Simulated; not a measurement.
Vertical ionisation energy (eV) of eight halogen compounds: PBE beside PBE0, computed with an electronic-structure code for isolated molecules in the bases named; differences from unrounded values. The eight are the first of their class met in an unordered collection, after screening for sound electronic states; none was chosen by its value. Functionals give these values as differences of separate SCF runs (ΔSCF), EOM-CCSD as a root; each molecule has one DFT geometry for both levels.

| molecule | basis | PBE0 | PBE | difference |
|---|---|---|---|---|
| (E)-1-chloro-1-fluoroprop-1-ene (C3H4ClF), SMILES Cl/C(F)=C/C | def2-SVPD | 9.47 | … | … |
| C₃H₄BrF, SMILES C(/C)(=C/Br)F | def2-SVPD | 9.26 | 9.03 | -0.23 |
| 1-chlorocyclobutene (C4H5Cl), SMILES C1C=C(Cl)C1 | def2-SVPD | 9.17 | 9.04 | -0.12 |
| (E)-1-bromo-2-chloro-1-fluoroethene (C2HBrClF), SMILES C(=C(/F)Br)/Cl | def2-SVPD | 9.55 | 9.26 | -0.29 |
| C4H3Br, SMILES C#C/C=C\Br | def2-SVPD | 9.07 | … | … |
| 1-bromo-1-fluorocyclopropane (C3H4BrF), SMILES FC1(Br)CC1 | def2-SVPD | 10.10 | 9.74 | -0.36 |
| (E)-2-chloro-1-fluoroprop-1-ene (C3H4ClF), SMILES C/C(Cl)=C\F | def2-SVPD | 9.42 | … | … |
| F6S, SMILES FS(F)(F)(F)(F)F | def2-SVPD | 15.20 | 13.93 | -1.27 |

Problem. Some entries are withheld; supply them. (Estimate from the structure and the level; the computed values follow.)

Solution. 
- (E)-1-chloro-1-fluoroprop-1-ene (C3H4ClF), SMILES Cl/C(F)=C/C, PBE: 9.27
- (E)-1-chloro-1-fluoroprop-1-ene (C3H4ClF), SMILES Cl/C(F)=C/C, difference: -0.20
- C4H3Br, SMILES C#C/C=C\Br, PBE: 8.90
- C4H3Br, SMILES C#C/C=C\Br, difference: -0.17
- (E)-2-chloro-1-fluoroprop-1-ene (C3H4ClF), SMILES C/C(Cl)=C\F, PBE: 9.22
- (E)-2-chloro-1-fluoroprop-1-ene (C3H4ClF), SMILES C/C(Cl)=C\F, difference: -0.20

PBE lies below PBE0 in 8 and above it in 0 of the eight; the mean signed difference is -0.35 and the largest -1.27 eV.
